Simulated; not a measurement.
Exchange energies: the exact (Fock) value of the Kohn-Sham orbitals and density-functional approximations, as 100 (|E| - |E exact|)/|E exact|, negative where the magnitude is too small. Species: P3+ [Ne] 3s2; Sn2+ [Kr] 4d10 5s2; Rf2+ [Rn] 5f14 7s2; Th4+ [Rn]. Method: non-relativistic Kohn-Sham, exchange-only LDA, spin-polarised, spherical densities, point nucleus; computed with a radial shooting solver on a logarithmic mesh with Libxc functionals. Every spin shell is full or empty, so the densities are truly spherical. Functionals are evaluated on that one density, not self-consistently.

functional            P3+      Sn2+      Rf2+      Th4+
exact (hartree)  -21.5604  -158.112  -527.251  -414.569
LDA                 -8.23     -4.84     -3.34     -3.66
revPBE              -0.01     -0.26     -0.23     -0.30
PW86                +0.66     -0.17     -0.44     -0.47
AM05                -7.14     -4.50     -3.19     -3.48
B86b                +0.18     +0.02     +0.01     -0.05
G96                 +0.14     +0.37     +0.51     +0.43
EV93                +1.53     -0.27     -0.54     -0.59
APBE                +0.72     +0.33     +0.22     +0.18
TPSS                +0.31     -0.27     -0.46     -0.50
r2SCAN              +0.02     -0.09     -0.22     -0.24
MS2                 +0.19     -0.57     -0.66     -0.71
MVS                 -0.28     +0.08     +0.04     +0.02

Time and hardware: 4 timed runs behind this needed 0.16 to 0.49 s of wall time each, on one thread (processor not recorded).
